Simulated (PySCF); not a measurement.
**The second ionisation energy along the halogens**

All values are computed (PySCF 2.14, energy differences of UHF-based or UKS calculations, no spin-orbit coupling). Values in eV. The last column holds reference values (NIST; (s) semi-empirical, (t) theoretical, else measured). Unmarked ones compare directly (S terms, centres of terms, or small fine structure); those marked * lie between the lowest fine-structure levels and include a spin-orbit shift.

```tsv
element	configurations	UHF	MP2 (valence and next inner shell)	MP2 (valence)	CCSD(T) (valence)	PBE0	r2SCAN	reference
F (x2c-TZVPPall, spin-free X2C)	[He] 2s2 2p4 → [He] 2s2 2p3	33.395	34.597	34.586	34.647	35.243	35.102	34.950
Cl (x2c-TZVPPall, spin-free X2C)	[Ne] 3s2 3p4 → [Ne] 3s2 3p3	22.573	23.351	23.339	23.477	23.836	23.792	23.771
I (x2c-TZVPPall, spin-free X2C)	[Kr] 4d10 5s2 5p4 → [Kr] 4d10 5s2 5p3	17.718	18.426	18.302	n/a	18.773	18.797	18.750
At (x2c-TZVPPall, spin-free X2C)	[Xe] 4f14 5d10 6s2 6p4 → [Xe] 4f14 5d10 6s2 6p3	16.673	17.429	17.278	17.425	17.761	17.700	17.88 ± 0.02 (s) *
```

Problem. Fill in the row of Br (x2c-TZVPPall, spin-free X2C) ([Ar] 3d10 4s2 4p4 → [Ar] 3d10 4s2 4p3).

Solution. UHF 20.252; MP2 (valence and next inner shell) 21.002; MP2 (valence) 20.939; CCSD(T) (valence) 21.080; PBE0 21.396; r2SCAN 21.467; reference 21.409 (eV).

For At a determinant mixes LS terms or the coupling is close to jj, so these rows are model values.

"Valence" correlates the outer s and p shells and, in groups 3 to 12 and the f block, the outer d or f shell, open or full, or the next shell where the ion has no valence electron left; the wider scheme adds the next inner shell.
